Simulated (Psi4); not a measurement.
niobium atom (Nb), sextet (core potentials on Nb).

Here is a job for Psi4.
```
memory 2 GB

molecule {
0 6
Nb    0.00000000    0.00000000    0.00000000
}

set {
  basis def2-tzvp
  reference uks
}

energy('b97m-v')
print_variables()
```

Estimate the total energy that B97M-V/def2-TZVP returns for this input.

-113.674374 Ry

What <S^2> does B97M-V/def2-TZVP give?

8.751

Predict the number of basis functions from B97M-V/def2-TZVP.

40

These values belong to the state on which the SCF converged, which isn't shown to be the lowest.
